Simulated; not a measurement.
Problem. Valence configurations of the actinium ion Ac+ (all share [Rn]). Method: scalar-relativistic Kohn-Sham, PBEsol, spin-polarised, spherical densities, finite nucleus; open shells are filled with parallel spins first (spin-orbit coupling, left out, can overturn this in heavy ions); Fermi nuclear charge, rms radius 5.6697 fm; computed with a radial shooting solver on a logarithmic mesh with Libxc functionals. Order these by energy: 6d1 7s1; 5f2; 7s1 7p1; 5f0.5 7s0.5 7p1; 7s1.5 7p0.5; 5f1 7s1; 7s2.

Solution. From the lowest, in eV above it: 7s2 0.000; 6d1 7s1 0.546; 7s1.5 7p0.5 1.732; 5f1 7s1 3.109; 7s1 7p1 3.214; 5f0.5 7s0.5 7p1 4.652; 5f2 8.010. NIST lists [Rn] 7s2 as the ground configuration; this level of theory agrees among the configurations tried. The energies are those of spherical high-spin densities, not of single terms.

Cost: 7 timed runs behind this took 0.3 to 0.39 s of wall time each (median 0.32 s), on one thread (processor not recorded).
